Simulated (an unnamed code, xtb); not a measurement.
**Isomers of C4H8B2FN in order of energy**

5 gas-phase structures of C4H8B2FN, from a drawn sample of its isomers (lower ones may exist). Each was relaxed with GFN2-xTB; where two conformers were screened, the lower at r2SCAN-D4/def2-SVP is listed:

A. `BNB[C@@H]1C=C(F)C1`, a singlet
B. `BN(CBF)CC#C`, a singlet
C. `BNBC1=C[C@H](F)C1`, a singlet
D. `CB(C)B(F)CC#N`, a singlet
E. `BBN1CCC=C1F`, a singlet

Task: Estimate their order in r2SCAN-D4/def2-SVP energy at these geometries, lowest first.

Result: Calculated order at r2SCAN-D4/def2-SVP: D (0.0), C (24.4), A (27.3), B (33.2), E (44.9) kcal/mol.

Energies above the lowest of each column, in kcal/mol; the last columns are at PBE-D3(BJ)/def2-SVP geometries and were run for some of them only (a dash: not run or not comparable):

```json
{"structure": "D", "GFN2-xTB": "17.6", "HF/STO-3G": "0.0", "r2SCAN-D4/def2-SVP": "0.0", "PBE-D3(BJ)/def2-SVP": "0.0", "CCSD(T)/def2-SVP + ΔMP2/def2-TZVPP": "0.0"}
{"structure": "C", "GFN2-xTB": "0.0", "HF/STO-3G": "19.3", "r2SCAN-D4/def2-SVP": "24.4", "PBE-D3(BJ)/def2-SVP": "22.2", "CCSD(T)/def2-SVP + ΔMP2/def2-TZVPP": "26.2"}
{"structure": "A", "GFN2-xTB": "1.3", "HF/STO-3G": "19.8", "r2SCAN-D4/def2-SVP": "27.3", "PBE-D3(BJ)/def2-SVP": "22.7", "CCSD(T)/def2-SVP + ΔMP2/def2-TZVPP": "29.1"}
{"structure": "B", "GFN2-xTB": "1.2", "HF/STO-3G": "35.0", "r2SCAN-D4/def2-SVP": "33.2", "PBE-D3(BJ)/def2-SVP": "–", "CCSD(T)/def2-SVP + ΔMP2/def2-TZVPP": "–"}
{"structure": "E", "GFN2-xTB": "3.4", "HF/STO-3G": "31.9", "r2SCAN-D4/def2-SVP": "44.9", "PBE-D3(BJ)/def2-SVP": "–", "CCSD(T)/def2-SVP + ΔMP2/def2-TZVPP": "–"}
```

CCSD(T)/def2-SVP + ΔMP2/def2-TZVPP puts D lowest of those it was run on; GFN2-xTB picks C. Flexible structures stand in one conformer each, not always the lowest. Frequencies (GFN2-xTB) were run for A, C, D alone. ΔMP2 is the change of the MP2 energy from the smaller to the larger basis.

Over these structures GFN2-xTB departs from r2SCAN-D4/def2-SVP by 15.6 kcal/mol on average once a common shift is removed. The r2SCAN-D4/def2-SVP energy: about 2.1 s on a shared host (unnamed code).

Hardware used for the timed runs behind this: 4 threads of Arm Neoverse V1. The machines were shared, and the unnamed code was a development build.
